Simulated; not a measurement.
PBE against PBE0 for Si(Me)3Cl. Each level is taken at its own relaxed geometries (where no basis is named, def2-TZVP; DFT functionals carry a dispersion term only where D3 is named).

The structure compared is the lowest at PBE0 among those that both levels reach and that pass the checks made (modes over 15 cm⁻¹, clear bonding, no singlet with degenerate open orbitals and, where defined, T1 under 0.022 for singlets or 0.03 for open shells and <S²> within 0.1 of the pure value). Its geometry at PBE0:

```xyz
14

C     -0.7413     1.5817    -0.3710
Si     0.1441     0.1129     0.3585
C      1.5993    -0.3981    -0.6878
C     -1.0213    -1.3116     0.6523
Cl     0.8887     0.6965     2.2121
H     -1.1558     1.3298    -1.3517
H     -1.5629     1.9022     0.2735
H     -0.0599     2.4261    -0.4964
H      2.1372    -1.2306    -0.2288
H      1.2645    -0.7144    -1.6801
H      2.3003     0.4302    -0.8132
H     -1.4450    -1.6602    -0.2942
H     -1.8452    -1.0141     1.3048
H     -0.5026    -2.1502     1.1222
```
Charge 0, spin multiplicity 1.

| quantity | PBE | r2SCAN | B3LYP (VWN5) | PBE0 | PBE − PBE0 |
|---|---|---|---|---|---|
| mean Cl–Si bond of the singlet (Å) | 2.097 | 2.084 | 2.097 | 2.081 | +0.016 |
| mean C–H bond of the singlet (Å) | 1.100 | 1.093 | 1.093 | 1.093 | +0.007 |
| mean C–Si bond of the singlet (Å) | 1.876 | 1.863 | 1.871 | 1.864 | +0.012 |
| highest mode of the singlet (cm⁻¹) | 3062 | 3122 | 3106 | 3142 | -81 |
| harmonic zero-point energy of the singlet (kcal/mol) | 68.57 | 70.22 | 70.31 | 70.51 | -1.94 |

Singlets are unrestricted at PBE, r2SCAN, B3LYP (VWN5), PBE0. Only some starts were tried; other isomers or loose complexes may lie lower. Multiplicity 3 is left out (a mode under 15 cm⁻¹ at PBE0). Multiplicity 5 is left out (unconverged or unlike at the two levels, or too high above the lowest end found). Modes are matched by rank, not by symmetry. 

PBE0 is itself an approximate functional, so these are differences between two approximations. Differences are taken before rounding.
Bonds are judged by distance (1.2 times the sum of covalent radii, 1.32 for bridging hydrogen, 1.5 where pieces are held stiffly; atoms across a flat four-ring of two O, N, S or halogen bridges, and doubly bridged s-block atoms, are not joined).
